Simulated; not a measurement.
Results of a calculation; reference values are marked as such.
Species: W V. Configuration: [Kr] 4d10 4f14 5s2 5p5.5 5d2 6d0.5 (fractional occupations, a model configuration).

Code: a radial shooting solver on a logarithmic mesh with Libxc functionals. Model: scalar-relativistic Kohn-Sham, exchange-only r2SCAN, spin-polarised, spherical densities, finite nucleus; open shells are filled with parallel spins first (spin-orbit coupling, left out, can overturn this in heavy ions); meta-GGA in the generalised Kohn-Sham scheme; Fermi nuclear charge, rms radius 5.3658 fm.

Energy parts (eV):
total: -439002.12
kinetic: 483706.86
electron-nucleus: -1082193.80
Hartree: 168121.24
exchange: -8636.41

Orbitals (lengths in bohr, moments of r in powers of bohr):
orbital	occ.	eigenvalue (eV)	<1/r>
1s up	1	-69612.72	87.05
1s down	1	-69612.65	87.05
2s up	1	-12081.82	20.37
2s down	1	-12081.59	20.37
2p up	3	-10570.17	18.45
2p down	3	-10569.96	18.45
3s up	1	-2829.482	7.556
3s down	1	-2829.466	7.556
3p up	3	-2379.541	6.970
3p down	3	-2379.495	6.970
3d up	5	-1860.935	6.576
3d down	5	-1860.794	6.575
4s up	1	-627.9771	3.199
4s down	1	-627.7589	3.198
4p up	3	-479.5895	2.909
4p down	3	-479.3924	2.909
4d up	5	-290.3664	2.587
4d down	5	-290.1120	2.588
4f up	7	-81.0240	2.087
4f down	7	-80.4546	2.098
5s up	1	-128.6248	1.254
5s down	1	-126.1533	1.266
5p up	3	-91.3870	1.074
5p down	2.5	-88.3476	1.086
5d up	2	-47.0021	0.7927
5d down	0	-43.2121	0.8013
6s up	0	-39.4595	0.5296
6s down	0	-35.7951	0.5221
6p up	0	-30.5618	0.4381
6d up	0.5	-20.2532	0.3313

The highest occupied level is 6d up at -20.253 eV. The configuration is held as typed, so some empty levels lie below it. The spin density at the nucleus is -17.88 e/bohr^3 (1s -0.95, 2s -1.27, 3s 1.38, 4s 3.31, 5s -20.36).

Run time: the run behind this took 0.26 s on one thread (processor not recorded).
